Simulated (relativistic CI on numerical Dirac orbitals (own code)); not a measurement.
Computed by Dirac-Coulomb-Breit CI, KLI orbitals optimised for each configuration, model QED (radiative potential, 1s self-energy scaled to tabulated hydrogen-like ionisation energies), unscaled Slater integrals (own radial code, finite nucleus).

Configuration list (outside the closed core [Kr]): 4d10 4f14 5s, 4d10 4f14 5p, 4d10 4f14 5d, 4d10 4f13 5s2, 4d10 4f14 5f, 4d10 4f14 5g, 4d10 4f13 5s 5p, 4d9 4f14 5s2, 4d10 4f14 6s, 4d10 4f13 5s 5d, 4d10 4f14 6p, 4d10 4f13 5s 5f, 4d9 4f14 5s 5p, 4d10 4f14 6d, 4d10 4f13 5s 6s, 4d10 4f14 6f, 4d10 4f13 5s 5g. Double excitations out of closed p, d and f shells are left out; levels of such configurations are missing from the list, as are those of other unlisted configurations, and high levels can miss mixing partners.

At this charge energies of transitions that change n are usually good to better than 1 %, and those within a shell (Δn = 0) to a few per cent.

Outline of the computed level scheme of Mt XLIX. Lowest level of each configuration: 4d10 4f14 5s 2S_1/2 at 0.000 eV; 4d10 4f14 5p 2P°_1/2 at 106.550 eV; 4d10 4f13 5s2 2F°_7/2 at 364.675 eV; 4d10 4f13 5s 5p 4D_7/2 at 459.304 eV; 4d10 4f14 5d 2D_3/2 at 498.800 eV; 4d10 4f14 5f 2F°_5/2 at 736.207 eV; 4d10 4f13 5s 5d 4P°_5/2 at 857.610 eV; 4d9 4f14 5s2 2D_5/2 at 869.128 eV; 4d10 4f14 6s 2S_1/2 at 874.929 eV.

Some strong electric-dipole decays among the lowest 45 levels: 4d10 4f14 6s 2S_1/2 → 4d10 4f14 5p 2P°_3/2 (7.9e+12 s⁻¹); 4d9 4f14 5s2 2D_5/2 → 4d10 4f13 5s2 2F°_7/2 (5.7e+12 s⁻¹); 4d10 4f13 5s 5d 2H°_11/2 → 4d10 4f13 5s 5p 2G_9/2 (4.3e+12 s⁻¹); 4d10 4f13 5s 5p 2F_5/2 → 4d10 4f13 5s2 2F°_5/2 (4.1e+12 s⁻¹); 4d10 4f13 5s 5p 2F_7/2 → 4d10 4f13 5s2 2F°_7/2 (4.1e+12 s⁻¹); 4d10 4f13 5s 5p 2G_9/2 → 4d10 4f13 5s2 2F°_7/2 (3.9e+12 s⁻¹); 4d10 4f13 5s 5p 2G_7/2 → 4d10 4f13 5s2 2F°_5/2 (3.9e+12 s⁻¹); 4d10 4f13 5s 5d 2P°_3/2 → 4d10 4f13 5s 5p 2D_5/2 (3.6e+12 s⁻¹).

LS names give the leading component of a level, which can be under half, so a name can repeat, a term be missing and a line seem to break the LS rules.

Run time: the run behind this needed 1.9 s of wall time on one thread of Intel Xeon Platinum 8259CL (Skylake/Cascade Lake). The host was shared with other jobs, which can slow a run.
